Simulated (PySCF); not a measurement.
Values are calculated unless marked as measured or tabulated.
C2H8AlGeO3

The system: C2H8AlGeO3, a small molecule (built as: C site whose three back bonds go to CH3, GeH3, OAl(OH)2); neutral, doublet. The structure, one conformer, was relaxed in the gas phase by PBE0-D3(BJ)/def2-SVP. No frequency run checks that it is a minimum.

SMILES: C[C]([GeH3])[O][Al]([OH])[OH]

```xyz
15

C     0.142    0.784    0.047
C     1.597    0.574    0.267
Ge   -0.761    2.468   -0.202
O    -0.658   -0.303    0.093
Al   -0.550   -1.998   -0.056
O     0.882   -2.691   -0.632
O    -1.881   -2.951    0.368
H     1.794    0.138    1.268
H     2.020   -0.137   -0.469
H     2.159    1.516    0.198
H    -1.606    2.448   -1.495
H     0.283    3.598   -0.291
H    -1.732    2.770    0.963
H     1.014   -3.632   -0.751
H    -2.711   -2.610    0.703
```
(Å; atoms numbered from 1)

EPR values by unrestricted B3LYP, IGLO-III on Al C O, def2-TZVP-core on Ge, pcH-1 on H (-core: s and p functions uncontracted, three tight s functions added).

(1) Predict g and the largest hyperfine couplings. Where does the spin sit?

(2) How do the isotropic couplings move with BHandHLYP?

## Answers

(1) g = 2.0007, 2.0017, 2.0038. The spin sits on C1 (88 %, bonded to 1 C + 1 Ge + 1 O) by Mulliken populations.
```json
{"atom": "C1", "isotope": "13C", "isotropic (MHz)": "87.0", "dipolar, principal values (MHz)": "-73.6, -70.8, 144.4"}
{"atom": "H8", "isotope": "1H", "isotropic (MHz)": "105.1", "dipolar, principal values (MHz)": "-4.2, -3.6, 7.8"}
{"atom": "H9", "isotope": "1H", "isotropic (MHz)": "96.2", "dipolar, principal values (MHz)": "-4.2, -3.7, 7.9"}
{"atom": "H13", "isotope": "1H", "isotropic (MHz)": "62.6", "dipolar, principal values (MHz)": "-2.6, -2.1, 4.7"}
{"atom": "H11", "isotope": "1H", "isotropic (MHz)": "49.0", "dipolar, principal values (MHz)": "-2.7, -2.1, 4.9"}
{"atom": "O4", "isotope": "17O", "isotropic (MHz)": "-8.5", "dipolar, principal values (MHz)": "-37.8, 18.4, 19.5"}
```

(2) C1 87.0 to 121.1 MHz, H8 105.1 to 106.8 MHz, H9 96.2 to 98.0 MHz, H13 62.6 to 60.1 MHz.

Hyperfine couplings lack scalar relativity, which matters from Cu on.

The 2 runs behind this took 6.4 min in all, one thread each of Intel Xeon 6975P-C on a shared host, launched as `OMP_NUM_THREADS=1 python cluster_run.py task.json out`.
